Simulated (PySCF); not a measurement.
bifluoride (F₂H), SMILES F.[F-] (of its parts, which are bonded in the computed structure), charge -1, multiplicity 1. Atoms are numbered in the order given.

```xyz
3

F      0.0000     0.0000     1.1504
H      0.0000     0.0000     0.0000
F      0.0000     0.0000    -1.1504
```
Charge -1, spin multiplicity 1.

Coordinates come from a B3LYP-D3(BJ)/def2-TZVPD optimisation.

Two levels are set side by side: PBE/pcSseg-2 (PySCF) and PBE0/pcSseg-2 (PySCF). GIAO shifts against CFCl3 (¹⁹F), TMS (¹H) at the same level; non-relativistic, no solvent, atoms listed together averaged. Differences are taken from unrounded values.

```json
[
 {"quantity": "δ(¹⁹F) of F1, F3 (ppm)", "PBE0": "-232.9", "PBE": "-263.1", "PBE minus PBE0": "-30.1"},
 {"quantity": "δ(¹H) of H2 (ppm)", "PBE0": "18.18", "PBE": "17.31", "PBE minus PBE0": "-0.87"}
]
```

Rough cost on one machine, each run with all the roots and properties that it gave: PBE0 against PBE within a factor of 2.
